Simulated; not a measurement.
One change: `B[SiH2][CH2][InH2]` becomes `B[SiH2]CCl`.

PBE0-D4/def2-TZVP geometries, multiplicity 1. Each molecule was computed in one conformer, which needn't be the lowest.

Elements past krypton have def2 core potentials.

```
                               property  `B[SiH2][CH2][InH2]`
  HOMO–LUMO gap (B3LYP/def2-TZVPP) / eV                  4.39
  LUMO energy (ωB97M-V/def2-TZVPP) / eV                 -0.62
    HOMO–LUMO gap (PBE/def2-TZVPP) / eV                  2.70
HOMO–LUMO gap (ωB97M-V/def2-TZVPP) / eV                  8.85
   HOMO–LUMO gap (PBE0/def2-TZVPP) / eV                  4.79
      LUMO energy (PBE/def2-TZVPP) / eV                 -3.56
```

Question: Give the same properties after the change, and the shifts. (An estimate is asked.)

Answer: the program gave:
```
                               property  `B[SiH2]CCl`  shift
  HOMO–LUMO gap (B3LYP/def2-TZVPP) / eV          6.41   2.02
  LUMO energy (ωB97M-V/def2-TZVPP) / eV          0.90   1.52
    HOMO–LUMO gap (PBE/def2-TZVPP) / eV          4.60   1.90
HOMO–LUMO gap (ωB97M-V/def2-TZVPP) / eV         10.82   1.97
   HOMO–LUMO gap (PBE0/def2-TZVPP) / eV          6.79   2.00
      LUMO energy (PBE/def2-TZVPP) / eV         -1.95   1.61
```

With PBE0 the HOMO falls by 0.40 eV and the LUMO rises by 1.59 eV, so the gap widens by about 1.99 eV. PBE moves the HOMO by -0.29 eV and ωB97M-V by -0.45 eV.

B3LYP here is the variant with VWN-RPA as its local correlation; programs differ in this.

Positive LUMOs are unbound, so they and the gaps depend on the basis.

Wall-clock times of runs on species here (10 to 12 atoms): PBE0-D4/def2-TZVPP single point (2 runs), 3.1 to 4.1 s each on 2 to 4 threads; wB97M-V/def2-TZVPP single point (2 runs), 11 to 17 s each on 2 to 4 threads; PBE0-D4/def2-TZVP relaxation (2 runs), 47 to 49 s each on 2 to 4 threads; PBE0-D4/def2-TZVP vibrational analysis, 2.9 min on 2 threads. They ran on AMD EPYC 7B13 or Arm Neoverse V2. The hosts were shared with other jobs. The program was a development build.
